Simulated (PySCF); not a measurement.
Isomers of C5H15NSi, mass 117.097 u with the commonest isotopes. Method: PySCF 2.14.0, PBE0-D3(BJ)/def2-SVP geometry optimisation, gas phase. One conformer each, none proved a minimum here; rigid rotors.

Problem. Order these by rotational constant C, smallest first.
A. `[CH3:1][C:2]([CH3:3])([CH3:4])[SiH2:5][CH2:6][NH2:7]` with C2–Si5–C6–N7 -55°, Si5–C6–N7–H 179° and -63°
B. SiHMe2(NHiPr) (`[H][Si](C)(C)NC(C)C`)
C. SiHMe2(NMeEt) (`[H][Si](C)(C)N(C)CC`)

Solution. B (1037 MHz), C (1154 MHz), A (1268 MHz).

Problem. Order these by radius of gyration √(Σ m r²/M), largest first.
A. `[H][Si](C)(C)NC(C)C` (SiHMe2(NHiPr))
B. `[CH3:1][C:2]([CH3:3])([CH3:4])[SiH2:5][CH2:6][NH2:7]` with C2–Si5–C6–N7 -55°, Si5–C6–N7–H 179° and -63°
C. `[H][Si](C)(C)N(C)CC` (SiHMe2(NMeEt))

Solution. A (2.098 Å), C (2.036 Å), B (1.991 Å).

Problem. Order these by rotational constant A, largest first.
A. `[CH3:1][C:2]([CH3:3])([CH3:4])[SiH2:5][CH2:6][NH2:7]` with C2–Si5–C6–N7 -55°, Si5–C6–N7–H 179° and -63°
B. SiHMe2(NMeEt) (`CCN(C)[SiH](C)C`)
C. SiHMe2(NHiPr), `[H][Si](C)(C)NC(C)C`

Solution. C (3172 MHz), A (3008 MHz), B (2923 MHz).

```
             SMILES  point group  Ia (u·Å²)  Ib (u·Å²)  Ic (u·Å²)      κ  μa (D)  μb (D)  μc (D)
[H][Si](C)(C)NC(C)C           C1     159.33     384.65     487.22  -0.74    0.32    0.42    0.58
   CC(C)(C)[SiH2]CN           C1     167.98     361.78     398.70  -0.85    1.37    0.16    0.01
[H][Si](C)(C)N(C)CC           C1     172.89     360.19     437.91  -0.72    0.10    0.23    0.66
```

Run times: 3 timed runs behind this (PBE0-D3(BJ)/def2-SVP geometry optimisation; inputs of 22 atoms) took 93 s to 2.9 min of wall time each, on 1 to 2 threads of various AMD EPYC, Arm Neoverse and Intel Xeon processors. The hosts were shared with other jobs.
